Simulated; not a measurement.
Input (r2SCAN/def2-TZVP):

Input:
```yaml
crystal:
  periodic: [false, false, false]
  atoms:
    - {symbol: Al, position_ang: [-0.00000000, -0.00000000, -1.12859035]}
    - {symbol: S, position_ang: [0.00000000, 0.00000000, 0.91697966]}
basis:
  gaussian:
    orbitals: def2-TZVP
hamiltonian:
  xc: {name: r2SCAN}
magnetization: {spin_polarized: true, initial_magnetization: 1}
relax: {f_tol: 0.003, max_steps: 100}
```

End of the output:

```
mean field -17431.02369587 eV, -640.5783056510 hartree, gradient 1.4e-5 eV, S^2 0.758905; 0 other end points of the search recorded, 0 dependent functions left out
the calculation of the forces begins
reference -17431.02370733 eV, -640.5783060723 hartree; 15, 14 occupied and 59, 60 virtual orbitals, 520 factors
relax step   3: F+E_penalty+E_count = -17431.02369587 eV  Δ(F+E_penalty+E_count) = -4.246e-5 eV  max|allowed force component| = 1.311e-3 eV/Å  Δτ_max = 0.0010 Å  (33 SCF iters, accepted)
integrals: 0.02 GiB planned
520 factors; their error is unknown
mean field: 0.20 GiB planned
mean field evaluation 64: about -17431.0237 eV, gradient 2.5e-3 eV
mean field -17431.02369587 eV, -640.5783056510 hartree, gradient 1.4e-5 eV, S^2 0.758905; 5 other end points of the search recorded, 0 dependent functions left out
the calculation of the forces begins
reference -17431.02370733 eV, -640.5783060723 hartree; 15, 14 occupied and 59, 60 virtual orbitals, 520 factors
Total energy: -17431.02370733 eV, -640.5783060723 hartree
Atom 0 at    -0.000000    -0.000000    -1.121546 Å, force    -0.000000    -0.000000     0.001311 eV/Å
Atom 1 at     0.000000     0.000000     0.909935 Å, force     0.000000     0.000000    -0.001311 eV/Å
Dipole moment:     0.000000     0.000000    -0.799636 e Å
```
